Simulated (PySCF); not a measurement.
Identify the unknown among the candidates.

All candidates are C5H5ClO.

| technique | computed result |
| --- | --- |
| Rotational structure | rotational constants A, B, C: 6.451, 1.373, 1.140 GHz [GFN2-xTB] |
| UV, first state | lowest singlet excitation: 5.04 eV (246 nm, f = 0.468) [TDDFT CAM-B3LYP/def2-SVPD] |
| Dipole | 1.39 D [CAM-B3LYP/def2-SVPD] |
| Polarisability | 80.0 au [CAM-B3LYP/def2-SVPD] |
| Triplet | lowest triplet excitation (Tamm–Dancoff): 2.95 eV [TDA CAM-B3LYP/def2-SVPD] |

Gas-phase values; electronic properties from PySCF, density fitting. Levels stand in brackets. Isolated species at its GFN2-xTB geometry, gas phase.

Question: Which candidate is it?
A. `C=CC(=C)C(=O)Cl`
B. `C#C[C@@H](Cl)CC=O`
C. `ClC1=COC=CC1`
D. `C=C1C=C(Cl)OC1`

Answer: D. It is `C=C1C=C(Cl)OC1`. Numbering: `[CH2:1]=[C:2]1[CH:3]=[C:4]([Cl:5])[O:6][CH2:7]1`. Its formula, C5H5ClO, gives 3 degrees of unsaturation: 1 ring and 2 π bonds in the structure found. The optimised geometry has point group Cs and is an asymmetric top.

The others, at the same levels:
- `C=CC(=C)C(=O)Cl` fails: its computed lowest singlet excitation is 4.42 eV (280 nm, f = 0.000) (against 5.04 eV), rotational constant A is 4.121 GHz (against 6.451 GHz) and dipole moment is 3.19 D (against 1.39 D).
- `ClC1=COC=CC1` fails: its computed lowest triplet excitation (Tamm–Dancoff) is 3.73 eV (against 2.95 eV), static isotropic polarisability is 72.1 au (against 80.0 au) and rotational constant A is 5.285 GHz (against 6.451 GHz).
- `C#C[C@@H](Cl)CC=O` fails: its computed lowest singlet excitation is 4.40 eV (282 nm, f = 0.000) (against 5.04 eV), lowest triplet excitation (Tamm–Dancoff) is 3.80 eV (against 2.95 eV) and static isotropic polarisability is 73.5 au (against 80.0 au).

Each candidate is one conformer, not necessarily the lowest. The conformers computed, where there is a choice (atom-mapped SMILES and torsion angles):
- `[CH2:1]=[CH:2][C:3](=[CH2:4])[C:5](=[O:6])[Cl:7]`: C1–C2–C3–C4 180°, C2–C3–C5–O6 0°
- `[CH:1]#[C:2][C@@H:3]([Cl:4])[CH2:5][CH:6]=[O:7]`: C2–C3–C5–C6 74°, C3–C5–C6–O7 8°

Timing: 4 timed runs behind this (TDDFT CAM-B3LYP/def2-SVPD; inputs of 12 atoms) needed 27 to 70 s of wall time each, on one thread of various Arm Neoverse and Intel Xeon processors (where recorded). Some hosts were shared, so the times are rough.
